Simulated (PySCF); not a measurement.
**A survey of ¹⁵N NMR shifts**

PySCF 2.14 calculation with geometry: GFN2-xTB and shieldings: GIAO PBE0/pcSseg-1; no solvent model, non-relativistic, rapidly exchanging positions averaged, one conformer.

Shieldings were converted by a linear fit to measured shifts: ¹⁵N (scatter 6.3 ppm rms vs CH3NO2, solution or neat liquid). A few per cent of atoms miss by over 2 rms, more outside the fitted compound classes.

Question: Give the ¹⁵N shifts of `C=Nc1ccccn1`, `CNC1CCCCC1`, `Cn1nc2cccc(F)c2n1`, `C=C[C@@H](C)[C@H](C)CN`.

Answer: 
| compound | environment | δ (ppm) |
| --- | --- | --- |
| [CH2:1]=[N:2][c:3]1[cH:4][cH:5][cH:6][cH:7][n:8]1 | N2: imine nitrogen | -24.6 |
| [CH2:1]=[N:2][c:3]1[cH:4][cH:5][cH:6][cH:7][n:8]1 | N8: pyridine-type ring nitrogen | -93.8 |
| CNC1CCCCC1 | amine nitrogen | -337.5 |
| [CH3:1][n:2]1[n:3][c:4]2[cH:5][cH:6][cH:7][c:8]([F:9])[c:10]2[n:11]1 | N3: pyridine-type nitrogen of an azole | -73.6 |
| [CH3:1][n:2]1[n:3][c:4]2[cH:5][cH:6][cH:7][c:8]([F:9])[c:10]2[n:11]1 | N11: pyridine-type nitrogen of an azole | -75.4 |
| [CH3:1][n:2]1[n:3][c:4]2[cH:5][cH:6][cH:7][c:8]([F:9])[c:10]2[n:11]1 | N2: pyrrole-type ring nitrogen | -131.5 |
| C=C[C@@H](C)[C@H](C)CN | amine nitrogen | -360.0 |

Question: Match the shifts -62.2, -330.7, -356.4 ppm to `FC(F)(F)/C=P/c1cccnc1`, `CC[C@@H]1CCCNC1`, `CCN(CC)C1CC1`.

Answer: -62.2: FC(F)(F)/C=P/c1cccnc1 (pyridine-type ring nitrogen); -330.7: CCN(CC)C1CC1 (amine nitrogen); -356.4: CC[C@@H]1CCCNC1 (amine nitrogen).

Timing: 7 timed runs behind this (PBE0/pcSseg-1 NMR shielding; inputs of 14 to 23 atoms) needed 20 s to 1.7 min of wall time each (median 47 s), on one thread of Arm Neoverse V1 or Intel Xeon Platinum 8375C (where recorded). Some hosts were shared with other jobs, which can slow a run.
